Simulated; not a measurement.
Reactions of `[SiH3][O][ZnH]`.

Calculated with an electronic-structure code (gas phase, PBE0-D4/def2-TZVP geometries, no zero-point term in ΔE). CBS: MP2 limit from def2 TZ/QZ plus the TZ coupled-cluster correction, frozen cores. This one scheme is used for every species. DFT in def2-TZVPP. Scalar relativity is left out up to krypton. One conformer a species, not always the lowest.

```tsv
reaction	CCSD(T)/CBS(def2) (eV)
`[SiH3][O][ZnH]` + `OCF` → `FC[O][ZnH]` + silanol	0.12
`[SiH3][O][ZnH]` + `BC#C` → `C#C[BH][ZnH]` + silanol	0.99
`[SiH3][O][ZnH]` + `C=C=CCC` → `C=C=[CH][ZnH]` + `CCO[SiH3]`	1.21
`[SiH3][O][ZnH]` + `CB(C)CN` → `C[B](C)[ZnH]` + `NCO[SiH3]`	1.79
`[SiH3][O][ZnH]` + CH₃OH → `O[CH2][ZnH]` + silanol	?
`[SiH3][O][ZnH]` + NH₃ → `[NH2][ZnH]` + silanol	?
```

Problem. Fill in the missing values. (Best estimate.)

Solution. Computed: `[SiH3][O][ZnH]` + CH₃OH → `O[CH2][ZnH]` + silanol: +1.27 eV; `[SiH3][O][ZnH]` + NH₃ → `[NH2][ZnH]` + silanol: +0.61 eV.

Largest T1 diagnostic: 0.016, for `C#C[BH][ZnH]`.

Wall-clock times of runs on species here: PBE0-D4/def2-TZVP vibrational analysis (14 runs), 7.5 s to 3.2 min each. They ran on 2 to 4 threads of various AMD EPYC and Arm Neoverse processors (where recorded). Some shared hosts; development build.
